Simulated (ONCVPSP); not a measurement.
Pseudopotential generation for Mo (Z = 42): ONCV, PBE, fully relativistic.

Input for ONCVPSP 4.0.1:

```
# ATOM AND REFERENCE CONFIGURATION
# atsym  z   nc   nv     iexc    psfile
  Mo 42.00    8    2        4      upf
#
#   n    l    f
    1    0    2.00
    2    0    2.00
    2    1    6.00
    3    0    2.00
    3    1    6.00
    3    2   10.00
    4    0    2.00
    4    1    6.00
    4    2    5.00
    5    0    1.00
#
# PSEUDOPOTENTIAL AND OPTIMIZATION
# lmax
    2
#
#   l,   rc,      ep,       ncon, nbas, qcut
    0    2.75    0.00    5    8    2.30
    1    2.15    0.31    5    9    4.20
    2    2.50    0.00    4    8    6.40
#
# LOCAL POTENTIAL
# lloc, lpopt,  rc(5),   dvloc0
    4    1    1.40    4.00
#
# VANDERBILT-KLEINMAN-BYLANDER PROJECTORs
# l, nproj, debl
    0    2    0.80
    1    2    3.10
    2    3    1.10
#
# MODEL CORE CHARGE
# icmod, fcfact, rcfact
    3    3.25    1.60
#
# LOG DERIVATIVE ANALYSIS
# epsh1, epsh2, depsh
   -2.00    5.00    0.02
#
# OUTPUT GRID
# rlmax, drl
    6.00    0.01
#
# TEST CONFIGURATIONS
# ncnf
    4
# nvcnf
#   n    l    f
    2
    4    2    5.00
    5    0    0.00
#
    2
    4    2    4.00
    5    0    0.00
#
    2
    4    2    3.00
    5    0    0.00
#
    2
    4    2    4.00
    5    0    1.00
#
```

Command:

```bash
oncvpspr.x < Mo.dat > Mo.out
```

Output (shortened: citation, most of the input echo, consistency checks and plot data are left out):

```
[... start of the log left out ...]
         0.00010     0.00272        7.42
         0.00001     0.00027       19.37

Calculating optimized projector #   2

 for l=   0

    Fraction of norm inside rc  0.273045
    Optimizing pswf for qcut=   2.29 a_B^-1,  ecut=   2.63 Ha
    Residual kinetic energy error=  1.58D-02 Ha

    Energy error per electron        Cutoff
         Ha          eV             Ha
         0.01000     0.27211        3.67
         0.00100     0.02721       22.81
         0.00010     0.00272       28.71
         0.00001     0.00027       32.20

   Wellstate for l =  1  n =  5 kap= -2
     eigenvalue =   0.3100
     asymptotic potential =   0.8100
     half-point radius =  3.4375

   Wellstate for l =  1  n =  7 kap= -2
     eigenvalue =   3.4100
     asymptotic potential =   3.9100
     half-point radius =  3.7655

Calculating optimized projector #   1

 for l=   1

    Fraction of norm inside rc  0.172230
    Optimizing pswf for qcut=   4.19 a_B^-1,  ecut=   8.79 Ha

optimize: ERROR ps0norm > uunorm, code will stop
```

The run stopped because the continuity conditions at rc already need more norm inside rc than the all-electron wave has, so norm conservation cannot be met.

The run took about 0.89 s on one core of a shared server CPU.
